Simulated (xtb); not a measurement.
xtb was given this input:
```
$ xtb mol.xyz --gfn 2 --alpb cs2 --json

# file mol.xyz
6

C     -0.05927499     1.15601846     0.01107955
S     -0.04290118    -0.66526221    -0.00699584
H      1.28189339    -0.79710439     0.00234827
H     -1.10311348     1.45230554     0.00564055
H      0.42444570     1.51749985     0.91319673
H      0.43884321     1.53538357    -0.87572948
```

Task: What total energy does GFN2-xTB with ALPB(cs2) (xtb) give?

Result: -7.415558 Ha

Task: Predict the partial charges in atom order from GFN2-xTB with ALPB(cs2).

Result: C1 -0.04, S2 -0.31, H3 0.17, H4 0.06, H5 0.06, H6 0.06

Task: What HOMO-LUMO gap does GFN2-xTB with ALPB(cs2) give?

Result: 4.60 eV

Task: What dipole moment does GFN2-xTB with ALPB(cs2) give?

Result: 2.42 D
